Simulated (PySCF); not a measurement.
Identify the unknown among the candidates.

All candidates are C4H12Si2.

| technique | computed result |
| --- | --- |
| 13C NMR | chemical shifts (computed TMS as zero) by class: 5.3 (2 C), -5.7 (1 C), -7.4 (1 C) ppm [GIAO KT3/pcSseg-1] |
| Rotational structure | rotational constants A, B, C: 3.196, 1.364, 1.162 GHz [PBE0-D3(BJ)/def2-SVP] |
| UV, first state | lowest singlet excitation: 7.09 eV (175 nm, f = 0.033) [TDDFT wB97X-D/def2-SVPD] |
| Polarisability | 103.2 au [wB97X-D/def2-SVPD] |
| Triplet | lowest triplet excitation (Tamm–Dancoff): 6.26 eV [TDA wB97X-D/def2-SVPD] |
| NMR, other nuclei | isotropic shieldings of nuclei other than C and H, by class: 422 (1 Si), 440 (1 Si) ppm [GIAO KT3/pcSseg-1] |

Gas-phase values; electronic properties from PySCF, density fitting. Levels stand in brackets. Isolated species at its PBE0-D3(BJ)/def2-SVP geometry (one conformer only). Each NMR value is the plain mean over a class of atoms that symmetry, rotation or inversion makes alike.

Question: Which candidate is it?
A. `C[SiH2][SiH2]C1CC1`
B. `[SiH3]C[C@@H]1CC[SiH2]1`
C. `C=C[SiH2]CC[SiH3]`

Answer: A. It is `C[SiH2][SiH2]C1CC1`. Numbering: `[CH3:1][SiH2:2][SiH2:3][CH:4]1[CH2:5][CH2:6]1`. Its formula, C4H12Si2, gives 1 degree of unsaturation: 1 ring and 0 π bonds in the structure found. 4 carbons fall into 3 classes; from least to most shielded: three-membered-ring carbon [C5/C6] (5.3 ppm, 2 C), Si-methyl carbon [C1] (-5.7 ppm), ring sp3 carbon bound to silicon [C4] (-7.4 ppm). The other shieldings belong to: 422 ppm, SiH2 silicon [Si3]; 440 ppm, SiH2 silicon [Si2]. The optimised geometry has point group C1 and is an asymmetric top.

The others, at the same levels:
- `[SiH3]C[C@@H]1CC[SiH2]1` fails: its computed lowest singlet excitation is 6.92 eV (179 nm, f = 0.025) (against 7.09 eV), lowest triplet excitation (Tamm–Dancoff) is 6.52 eV (against 6.26 eV) and static isotropic polarisability is 101.0 au (against 103.2 au).
- `C=C[SiH2]CC[SiH3]` fails: it has 4 carbon classes against 3; its computed 13C shifts are 131.8 (1 C), 128.6 (1 C), 12.0 (1 C), 6.5 (1 C) ppm, rotational constant A is 7.745 GHz (against 3.196 GHz) and smallest rotational constant is 0.667 GHz (against 1.162 GHz).

Each candidate is one conformer, not necessarily the lowest. The conformers computed, where there is a choice (atom-mapped SMILES and torsion angles):
- `[CH3:1][SiH2:2][SiH2:3][CH:4]1[CH2:5][CH2:6]1`: C1–Si2–Si3–C4 77°, Si2–Si3–C4–C5 42°
- `[SiH3:1][CH2:2][C@@H:3]1[CH2:4][CH2:5][SiH2:6]1`: Si1–C2–C3–C4 175°
- `[CH2:1]=[CH:2][SiH2:3][CH2:4][CH2:5][SiH3:6]`: C1–C2–Si3–C4 -114°, C2–Si3–C4–C5 180°, Si3–C4–C5–Si6 -179°

Wall-clock times with 18 atoms in the input: KT3/pcSseg-1 NMR shielding (2 runs), 47 to 50 s each; PBE0-D3(BJ)/def2-SVP geometry optimisation (2 runs), 76 s to 3.1 min each; TDDFT wB97X-D/def2-SVPD (2 runs), 6.9 to 8.4 min each. They ran on one thread of Intel Xeon at 2.5 GHz (where recorded). Each time covers all that its run computed. Some hosts were shared, so the times are rough.
